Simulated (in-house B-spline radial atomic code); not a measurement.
## Two electrons outside the [Xe] 4f14 5d10 6s2 core: At IV (At3+)

Computed with a B-spline radial code for spherical atoms: configuration interaction (CI) of the two valence electrons in the field of the frozen Dirac-Fock core, alone and with many-body perturbation theory for the core (screened one- and two-electron correlation potentials), Breit and QED terms; no-pair Dirac Hamiltonian, finite nucleus. Labels give the configuration (outer n counted up each series) and the leading LS term, or the jj pair where no LS term holds 70 %.

The outer s² shell of this core is soft: its mixing with p² is only treated to second order, so levels can be several per cent off.

Command:
```bash
python run_mb.py task.json out
```
Settings (nuclear radius in fm, box in bohr, cutoff in hartree):
```
basis_form          3
Z                   85
core_configuration  [Xe] 4f14 5d10 6s2
rms_radius          5.53912
mass_number         210
speed_of_light      137.036
box_radius          18.0
lmax                6
intervals           63
virtual_cutoff      14450.0
```

Run time, properties included: 2.7 min on 1 thread of Arm Neoverse V1 (shared host).

Excitation energies (cm⁻¹):

| level | purity of the LS term | CI alone | CI + MBPT + Breit + QED | Landé g of the LS mixture |
| --- | --- | --- | --- | --- |
| 6p2 3P0 | 0.793 | 0 | 0 | - |
| 6p2 3P1 | 0.987 | 25947 | 26905 | 1.50 |
| 6p2 (1/2,3/2)2 | 0.548 (1D) | ? | ? | ? |
| 6p2 (3/2,3/2)2 | 0.558 (3P) | ? | ? | ? |

(1) Where does 6p2 (3/2,3/2)2 lie?

(2) Where does 6p2 (1/2,3/2)2 lie?

(3) What is the first ionisation energy?

Answers

(1) 62078 cm⁻¹ in CI alone and 63307 cm⁻¹ with all corrections; g = 1.28.

(2) 31332 cm⁻¹ in CI alone and 31627 cm⁻¹ with all corrections; g = 1.22.

(3) 40.029 eV to the 6p1/2 state of the next ion (38.646 eV from CI alone). NIST lists 39.65 eV (semi-empirical).
